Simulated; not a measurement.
**Molecular dynamics of H7N3Si**

The input (input.yaml):

```yaml
crystal:
  periodic: [false, false, false]
  atoms:
    - { symbol: Si, position_ang: [-0.056968, -0.0091, 0.037282] }
    - { symbol: "N", position_ang: [-0.019304, -0.196081, 1.772907] }
    - { symbol: H, position_ang: [-0.899823, -0.23632, 2.288648] }
    - { symbol: H, position_ang: [0.678185, 0.335442, 2.294804] }
    - { symbol: H, position_ang: [1.401939, 0.123416, -0.314986] }
    - { symbol: "N", position_ang: [-0.782458, 1.333966, -0.810376] }
    - { symbol: H, position_ang: [-1.777939, 1.523409, -0.683721] }
    - { symbol: H, position_ang: [-0.255088, 2.20601, -0.86306] }
    - { symbol: "N", position_ang: [-1.012791, -1.362932, -0.482506] }
    - { symbol: H, position_ang: [-0.813489, -2.274762, -0.07223] }
    - { symbol: H, position_ang: [-1.227965, -1.443047, -1.475861] }
basis:
  gaussian: { orbitals: "6-31G*" }
hamiltonian:
  xc: pbe
md:
  timestep: 1.0
  n_steps: 150
  ensemble: nve
  temperature: 300.0
  initial_velocities: maxwell_boltzmann
  seed: 297216
  masses: [{ species: H, mass: 3.016 }]
```

Command:

```bash
$ dft run input.yaml --threads 1 --pin off --max-ram 2048MiB --backend cpu --events-out ev --progress --plain --runs-dir out
```

It starts from a relaxed structure.

Output, in part (one step line in 2, the closing report, with atoms numbered from 0):

```
md step     0: t =     0.00 fs  T =   300.0 K  F+E_penalty+E_count = -12453.41465483 eV  E_kin = 0.349002 eV  conserved = -12453.06565283 eV  (27 SCF iters)
md step     2: t =     2.00 fs  T =   275.5 K  F+E_penalty+E_count = -12453.38546527 eV  E_kin = 0.320497 eV  conserved = -12453.06496847 eV  (30 SCF iters)
md step     4: t =     4.00 fs  T =   231.2 K  F+E_penalty+E_count = -12453.33325676 eV  E_kin = 0.269008 eV  conserved = -12453.06424855 eV  (30 SCF iters)
md step     6: t =     6.00 fs  T =   200.6 K  F+E_penalty+E_count = -12453.29792563 eV  E_kin = 0.233354 eV  conserved = -12453.06457190 eV  (30 SCF iters)
md step     8: t =     8.00 fs  T =   173.1 K  F+E_penalty+E_count = -12453.26618482 eV  E_kin = 0.201425 eV  conserved = -12453.06475991 eV  (30 SCF iters)
md step    10: t =    10.00 fs  T =   142.6 K  F+E_penalty+E_count = -12453.23000359 eV  E_kin = 0.165855 eV  conserved = -12453.06414874 eV  (30 SCF iters)
md step    12: t =    12.00 fs  T =   135.5 K  F+E_penalty+E_count = -12453.22154845 eV  E_kin = 0.157588 eV  conserved = -12453.06396013 eV  (30 SCF iters)
md step    14: t =    14.00 fs  T =   158.6 K  F+E_penalty+E_count = -12453.24929588 eV  E_kin = 0.184513 eV  conserved = -12453.06478243 eV  (30 SCF iters)
md step    16: t =    16.00 fs  T =   175.0 K  F+E_penalty+E_count = -12453.26875826 eV  E_kin = 0.203547 eV  conserved = -12453.06521135 eV  (30 SCF iters)
md step    18: t =    18.00 fs  T =   164.6 K  F+E_penalty+E_count = -12453.25613649 eV  E_kin = 0.191515 eV  conserved = -12453.06462187 eV  (27 SCF iters)
md step    20: t =    20.00 fs  T =   152.6 K  F+E_penalty+E_count = -12453.24184698 eV  E_kin = 0.177539 eV  conserved = -12453.06430834 eV  (30 SCF iters)
md step    22: t =    22.00 fs  T =   152.8 K  F+E_penalty+E_count = -12453.24263101 eV  E_kin = 0.177785 eV  conserved = -12453.06484636 eV  (31 SCF iters)
md step    24: t =    24.00 fs  T =   143.1 K  F+E_penalty+E_count = -12453.23150120 eV  E_kin = 0.166528 eV  conserved = -12453.06497333 eV  (30 SCF iters)
md step    26: t =    26.00 fs  T =   118.4 K  F+E_penalty+E_count = -12453.20207763 eV  E_kin = 0.137725 eV  conserved = -12453.06435301 eV  (31 SCF iters)
md step    28: t =    28.00 fs  T =   105.5 K  F+E_penalty+E_count = -12453.18689303 eV  E_kin = 0.122697 eV  conserved = -12453.06419611 eV  (31 SCF iters)
md step    30: t =    30.00 fs  T =   111.4 K  F+E_penalty+E_count = -12453.19434881 eV  E_kin = 0.129566 eV  conserved = -12453.06478272 eV  (31 SCF iters)
md step    32: t =    32.00 fs  T =   109.9 K  F+E_penalty+E_count = -12453.19288322 eV  E_kin = 0.127840 eV  conserved = -12453.06504354 eV  (30 SCF iters)
md step    34: t =    34.00 fs  T =    89.6 K  F+E_penalty+E_count = -12453.16874179 eV  E_kin = 0.104225 eV  conserved = -12453.06451668 eV  (31 SCF iters)
md step    36: t =    36.00 fs  T =    74.2 K  F+E_penalty+E_count = -12453.15049003 eV  E_kin = 0.086304 eV  conserved = -12453.06418564 eV  (28 SCF iters)
md step    38: t =    38.00 fs  T =    78.8 K  F+E_penalty+E_count = -12453.15625696 eV  E_kin = 0.091664 eV  conserved = -12453.06459250 eV  (31 SCF iters)
md step    40: t =    40.00 fs  T =    86.8 K  F+E_penalty+E_count = -12453.16576979 eV  E_kin = 0.101015 eV  conserved = -12453.06475442 eV  (30 SCF iters)
md step    42: t =    42.00 fs  T =    91.0 K  F+E_penalty+E_count = -12453.17018450 eV  E_kin = 0.105816 eV  conserved = -12453.06436862 eV  (30 SCF iters)
md step    44: t =    44.00 fs  T =   107.5 K  F+E_penalty+E_count = -12453.18931700 eV  E_kin = 0.125010 eV  conserved = -12453.06430729 eV  (30 SCF iters)
md step    46: t =    46.00 fs  T =   138.1 K  F+E_penalty+E_count = -12453.22556475 eV  E_kin = 0.160656 eV  conserved = -12453.06490847 eV  (30 SCF iters)
md step    48: t =    48.00 fs  T =   154.9 K  F+E_penalty+E_count = -12453.24550907 eV  E_kin = 0.180190 eV  conserved = -12453.06531860 eV  (31 SCF iters)
md step    50: t =    50.00 fs  T =   140.3 K  F+E_penalty+E_count = -12453.22799754 eV  E_kin = 0.163214 eV  conserved = -12453.06478320 eV  (31 SCF iters)
md step    52: t =    52.00 fs  T =   118.7 K  F+E_penalty+E_count = -12453.20237300 eV  E_kin = 0.138130 eV  conserved = -12453.06424285 eV  (30 SCF iters)
md step    54: t =    54.00 fs  T =   115.3 K  F+E_penalty+E_count = -12453.19860839 eV  E_kin = 0.134105 eV  conserved = -12453.06450370 eV  (31 SCF iters)
md step    56: t =    56.00 fs  T =   120.8 K  F+E_penalty+E_count = -12453.20522397 eV  E_kin = 0.140534 eV  conserved = -12453.06468982 eV  (30 SCF iters)
md step    58: t =    58.00 fs  T =   126.9 K  F+E_penalty+E_count = -12453.21198144 eV  E_kin = 0.147577 eV  conserved = -12453.06440475 eV  (30 SCF iters)
md step    60: t =    60.00 fs  T =   145.5 K  F+E_penalty+E_count = -12453.23351543 eV  E_kin = 0.169231 eV  conserved = -12453.06428440 eV  (29 SCF iters)
md step    62: t =    62.00 fs  T =   180.1 K  F+E_penalty+E_count = -12453.27442650 eV  E_kin = 0.209568 eV  conserved = -12453.06485834 eV  (30 SCF iters)
md step    64: t =    64.00 fs  T =   203.2 K  F+E_penalty+E_count = -12453.30172203 eV  E_kin = 0.236338 eV  conserved = -12453.06538402 eV  (29 SCF iters)
md step    66: t =    66.00 fs  T =   191.2 K  F+E_penalty+E_count = -12453.28729900 eV  E_kin = 0.222405 eV  conserved = -12453.06489435 eV  (30 SCF iters)
md step    68: t =    68.00 fs  T =   165.2 K  F+E_penalty+E_count = -12453.25653625 eV  E_kin = 0.192203 eV  conserved = -12453.06433368 eV  (30 SCF iters)
md step    70: t =    70.00 fs  T =   150.9 K  F+E_penalty+E_count = -12453.24016671 eV  E_kin = 0.175600 eV  conserved = -12453.06456711 eV  (31 SCF iters)
md step    72: t =    72.00 fs  T =   140.2 K  F+E_penalty+E_count = -12453.22784341 eV  E_kin = 0.163055 eV  conserved = -12453.06478868 eV  (31 SCF iters)
md step    74: t =    74.00 fs  T =   124.5 K  F+E_penalty+E_count = -12453.20920369 eV  E_kin = 0.144886 eV  conserved = -12453.06431805 eV  (28 SCF iters)
md step    76: t =    76.00 fs  T =   125.8 K  F+E_penalty+E_count = -12453.21036042 eV  E_kin = 0.146406 eV  conserved = -12453.06395451 eV  (30 SCF iters)
md step    78: t =    78.00 fs  T =   158.1 K  F+E_penalty+E_count = -12453.24865008 eV  E_kin = 0.183963 eV  conserved = -12453.06468736 eV  (31 SCF iters)
md step    80: t =    80.00 fs  T =   188.1 K  F+E_penalty+E_count = -12453.28407292 eV  E_kin = 0.218767 eV  conserved = -12453.06530626 eV  (32 SCF iters)
md step    82: t =    82.00 fs  T =   187.8 K  F+E_penalty+E_count = -12453.28320275 eV  E_kin = 0.218471 eV  conserved = -12453.06473210 eV  (31 SCF iters)
md step    84: t =    84.00 fs  T =   181.1 K  F+E_penalty+E_count = -12453.27492625 eV  E_kin = 0.210638 eV  conserved = -12453.06428793 eV  (31 SCF iters)
md step    86: t =    86.00 fs  T =   187.5 K  F+E_penalty+E_count = -12453.28294874 eV  E_kin = 0.218118 eV  conserved = -12453.06483078 eV  (31 SCF iters)
md step    88: t =    88.00 fs  T =   184.2 K  F+E_penalty+E_count = -12453.27942383 eV  E_kin = 0.214242 eV  conserved = -12453.06518137 eV  (31 SCF iters)
md step    90: t =    90.00 fs  T =   156.7 K  F+E_penalty+E_count = -12453.24681184 eV  E_kin = 0.182307 eV  conserved = -12453.06450469 eV  (31 SCF iters)
md step    92: t =    92.00 fs  T =   136.0 K  F+E_penalty+E_count = -12453.22216972 eV  E_kin = 0.158169 eV  conserved = -12453.06400077 eV  (31 SCF iters)
md step    94: t =    94.00 fs  T =   143.0 K  F+E_penalty+E_count = -12453.23110910 eV  E_kin = 0.166333 eV  conserved = -12453.06477655 eV  (30 SCF iters)
md step    96: t =    96.00 fs  T =   144.7 K  F+E_penalty+E_count = -12453.23360707 eV  E_kin = 0.168390 eV  conserved = -12453.06521752 eV  (30 SCF iters)
md step    98: t =    98.00 fs  T =   122.2 K  F+E_penalty+E_count = -12453.20657400 eV  E_kin = 0.142143 eV  conserved = -12453.06443139 eV  (30 SCF iters)
md step   100: t =   100.00 fs  T =   109.1 K  F+E_penalty+E_count = -12453.19100343 eV  E_kin = 0.126967 eV  conserved = -12453.06403619 eV  (30 SCF iters)
md step   102: t =   102.00 fs  T =   123.4 K  F+E_penalty+E_count = -12453.20832625 eV  E_kin = 0.143579 eV  conserved = -12453.06474738 eV  (31 SCF iters)
md step   104: t =   104.00 fs  T =   134.3 K  F+E_penalty+E_count = -12453.22134605 eV  E_kin = 0.156253 eV  conserved = -12453.06509276 eV  (31 SCF iters)
md step   106: t =   106.00 fs  T =   127.8 K  F+E_penalty+E_count = -12453.21296909 eV  E_kin = 0.148695 eV  conserved = -12453.06427436 eV  (31 SCF iters)
md step   108: t =   108.00 fs  T =   139.1 K  F+E_penalty+E_count = -12453.22581583 eV  E_kin = 0.161765 eV  conserved = -12453.06405089 eV  (30 SCF iters)
md step   110: t =   110.00 fs  T =   176.0 K  F+E_penalty+E_count = -12453.26982272 eV  E_kin = 0.204695 eV  conserved = -12453.06512808 eV  (31 SCF iters)
md step   112: t =   112.00 fs  T =   191.7 K  F+E_penalty+E_count = -12453.28836299 eV  E_kin = 0.222964 eV  conserved = -12453.06539895 eV  (30 SCF iters)
md step   114: t =   114.00 fs  T =   172.5 K  F+E_penalty+E_count = -12453.26521959 eV  E_kin = 0.200695 eV  conserved = -12453.06452431 eV  (31 SCF iters)
md step   116: t =   116.00 fs  T =   156.2 K  F+E_penalty+E_count = -12453.24599416 eV  E_kin = 0.181737 eV  conserved = -12453.06425760 eV  (30 SCF iters)
md step   118: t =   118.00 fs  T =   155.5 K  F+E_penalty+E_count = -12453.24584758 eV  E_kin = 0.180928 eV  conserved = -12453.06491984 eV  (30 SCF iters)
md step   120: t =   120.00 fs  T =   143.8 K  F+E_penalty+E_count = -12453.23214932 eV  E_kin = 0.167266 eV  conserved = -12453.06488322 eV  (30 SCF iters)
md step   122: t =   122.00 fs  T =   124.5 K  F+E_penalty+E_count = -12453.20881455 eV  E_kin = 0.144806 eV  conserved = -12453.06400811 eV  (31 SCF iters)
md step   124: t =   124.00 fs  T =   135.5 K  F+E_penalty+E_count = -12453.22169965 eV  E_kin = 0.157597 eV  conserved = -12453.06410304 eV  (30 SCF iters)
md step   126: t =   126.00 fs  T =   172.0 K  F+E_penalty+E_count = -12453.26515089 eV  E_kin = 0.200057 eV  conserved = -12453.06509417 eV  (30 SCF iters)
md step   128: t =   128.00 fs  T =   188.9 K  F+E_penalty+E_count = -12453.28504290 eV  E_kin = 0.219783 eV  conserved = -12453.06525995 eV  (30 SCF iters)
md step   130: t =   130.00 fs  T =   176.8 K  F+E_penalty+E_count = -12453.27028794 eV  E_kin = 0.205721 eV  conserved = -12453.06456710 eV  (30 SCF iters)
md step   132: t =   132.00 fs  T =   165.5 K  F+E_penalty+E_count = -12453.25697418 eV  E_kin = 0.192539 eV  conserved = -12453.06443477 eV  (30 SCF iters)
md step   134: t =   134.00 fs  T =   161.8 K  F+E_penalty+E_count = -12453.25315144 eV  E_kin = 0.188202 eV  conserved = -12453.06494956 eV  (30 SCF iters)
md step   136: t =   136.00 fs  T =   145.1 K  F+E_penalty+E_count = -12453.23357498 eV  E_kin = 0.168766 eV  conserved = -12453.06480907 eV  (30 SCF iters)
md step   138: t =   138.00 fs  T =   122.8 K  F+E_penalty+E_count = -12453.20689408 eV  E_kin = 0.142805 eV  conserved = -12453.06408922 eV  (30 SCF iters)
md step   140: t =   140.00 fs  T =   126.6 K  F+E_penalty+E_count = -12453.21144006 eV  E_kin = 0.147286 eV  conserved = -12453.06415454 eV  (30 SCF iters)
md step   142: t =   142.00 fs  T =   153.1 K  F+E_penalty+E_count = -12453.24311485 eV  E_kin = 0.178122 eV  conserved = -12453.06499281 eV  (30 SCF iters)
md step   144: t =   144.00 fs  T =   165.0 K  F+E_penalty+E_count = -12453.25705269 eV  E_kin = 0.191926 eV  conserved = -12453.06512688 eV  (30 SCF iters)
md step   146: t =   146.00 fs  T =   155.4 K  F+E_penalty+E_count = -12453.24527710 eV  E_kin = 0.180771 eV  conserved = -12453.06450644 eV  (31 SCF iters)
md step   148: t =   148.00 fs  T =   150.4 K  F+E_penalty+E_count = -12453.23946159 eV  E_kin = 0.174953 eV  conserved = -12453.06450823 eV  (27 SCF iters)
md step   150: t =   150.00 fs  T =   150.7 K  F+E_penalty+E_count = -12453.24033324 eV  E_kin = 0.175349 eV  conserved = -12453.06498403 eV  (28 SCF iters)
Total energy: -12453.24036511 eV, -457.6481423081 hartree
Atom 0 at    -0.091842     0.034340     0.049223 Å, force     0.735322    -1.225010     0.274048 eV/Å
Atom 1 at     0.014770    -0.251874     1.774109 Å, force    -0.023313     0.307651     0.115642 eV/Å
Atom 2 at    -0.816225    -0.498100     2.335613 Å, force     0.428640     0.342074    -0.199152 eV/Å
Atom 3 at     0.698242     0.336380     2.279488 Å, force    -0.469379    -0.402579    -0.035983 eV/Å
Atom 4 at     1.376649     0.216478    -0.293616 Å, force    -0.115036    -0.034364     0.149457 eV/Å
Atom 5 at    -0.747442     1.343003    -0.806756 Å, force    -0.600270     0.849118    -0.527694 eV/Å
Atom 6 at    -1.698741     1.468750    -1.131142 Å, force    -0.362999    -0.138637     0.179459 eV/Å
Atom 7 at    -0.229408     2.204629    -0.921000 Å, force     0.318837     0.159932    -0.026118 eV/Å
Atom 8 at    -0.988103    -1.361279    -0.465144 Å, force    -0.197994     0.399002    -0.231445 eV/Å
Atom 9 at    -0.855298    -2.223128     0.048884 Å, force    -0.061897    -0.263617    -0.032272 eV/Å
Atom 10 at    -1.480186    -1.465901    -1.358849 Å, force     0.348090     0.006430     0.334059 eV/Å
Dipole moment:    -0.322103     0.160939     0.039126 e Å
```

All steps were run. The conserved energy stayed within 0.17 meV per atom of its start (net change 0.061 meV per atom), so the integration is sound. Over the second half the temperature averaged 0.51 of the 300 K drawn at the start: a run that starts near a minimum puts about half its kinetic energy into the potential. A run of 0.15 ps of so small a system gives no equilibrium averages.

The same pairs are bonded in the first frame and the last. Pairs count as bonded within 1.25 times the sum of covalent radii (0.12 Å more for H–H).

Last frame:

```xyz
11
Properties=species:S:1:pos:R:3
Si -0.092 0.034 0.049
N 0.015 -0.252 1.774
H -0.816 -0.498 2.336
H 0.698 0.336 2.280
H 1.377 0.216 -0.294
N -0.747 1.343 -0.807
H -1.699 1.469 -1.131
H -0.229 2.205 -0.921
N -0.988 -1.361 -0.465
H -0.855 -2.223 0.049
H -1.480 -1.466 -1.359
```

Time of the run: 6.3 min on 1 thread of Arm Neoverse V2, with other jobs on the host, peak memory 0.12 GiB.
